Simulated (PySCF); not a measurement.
## Telling isomers of C5H14Si2 apart by NMR

- GFN2-xTB geometry
- PBE0/pcSseg-1 with gauge-including orbitals
- code: PySCF 2.14.0 with density-fitted response routines
- relativity neglected, gas phase, averaged over atoms made equivalent by symmetry, fast rotation or ring inversion, one conformer

Scale: TMS for 1H and 13C (reference shieldings calculated alike). Where no couplings were computed, multiplicities follow the n + 1 count of equivalent neighbours, and m marks all less simple cases (inequivalent or close neighbours, rings, F or P nearby). Shifts are as computed. Against solution values, carbons near 30 ppm lie about +3 ppm off and those near 130 ppm about +5 ppm. Of 1309 compounds with measured shifts, 239 miss one by over three times the rms of a fit or turn the order of signals round; such compounds aren't used in these exercises.

(1) Tabulate the signals of `C=C(C)[Si](C)(C)[SiH3]`, `CCC/C([SiH3])=C\[SiH3]`, `C=C([SiH3])[Si](C)(C)C` and their relative energies.

(2) What is the quickest way to tell CCC/C([SiH3])=C\[SiH3] from C=C([SiH3])[Si](C)(C)C?

(3) What is the quickest way to tell C=C(C)[Si](C)(C)[SiH3] from C=C([SiH3])[Si](C)(C)C?

(4) What is the quickest way to tell C=C(C)[Si](C)(C)[SiH3] from CCC/C([SiH3])=C\[SiH3]?

## Answers

(1) 
```json
{"SMILES": "C=C(C)[Si](C)(C)[SiH3]", "carbon types": "1×C 1×CH2 3×CH3", "δC": "155.9, 132.7, 27.6, -1.5", "δH": "6.05 (br s, 1H), 5.49 (br s, 1H), 3.29 (s, 3H), 1.98 (s, 3H), 0.28 (s, 6H)", "E rel. (kcal/mol)": "6.3"}
{"SMILES": "CCC/C([SiH3])=C\\[SiH3]", "carbon types": "1×C 1×CH 2×CH2 1×CH3", "δC": "170.6, 142.7, 46.6, 24.7, 13.8", "δH": "6.54 (q, 1H), 4.18 (d, 3H), 4.16 (s, 3H), 2.50 (t, 2H), 1.57 (m, 2H), 0.97 (t, 3H)", "E rel. (kcal/mol)": "28.2"}
{"SMILES": "C=C([SiH3])[Si](C)(C)C", "carbon types": "1×C 1×CH2 3×CH3", "δC": "155.7, 150.9, -0.8", "δH": "6.76 (br s, 1H), 6.54 (br s, 1H), 4.24 (s, 3H), 0.15 (s, 9H)", "E rel. (kcal/mol)": "0.0"}
```

Energies are electronic energies at PBE0/pcSseg-1 on these geometries, without zero-point or thermal terms, each for the one conformer computed, which needn't be the lowest.

(2) Count the carbon signals: 5 against 3. The first has an alkene CH at 142.7 ppm, the second a terminal =CH2 carbon at 150.9 ppm. Their most deshielded carbons lie at 170.6 and 155.7 ppm.

(3) Count the carbon signals: 4 against 3. The first has an allylic methyl carbon (CH3) at 27.6 ppm, the second a terminal =CH2 carbon at 150.9 ppm. Their most deshielded carbons lie at 155.9 and 155.7 ppm. In the proton spectra the most deshielded non-exchanging signals are 6.05 (br s, 1H) and 6.76 (br s, 1H).

(4) Count the carbon signals: 4 against 5. The first has a terminal =CH2 carbon at 132.7 ppm, the second an alkene CH at 142.7 ppm. Their most deshielded carbons lie at 155.9 and 170.6 ppm. In the proton spectra the most deshielded non-exchanging signals are 6.05 (br s, 1H) and 6.54 (q, 1H).

Run times: 3 timed runs behind this (PBE0/pcSseg-1 NMR shielding; inputs of 21 atoms) took 57 to 71 s of wall time each, on one thread of Arm Neoverse N1. The hosts were shared with other jobs.
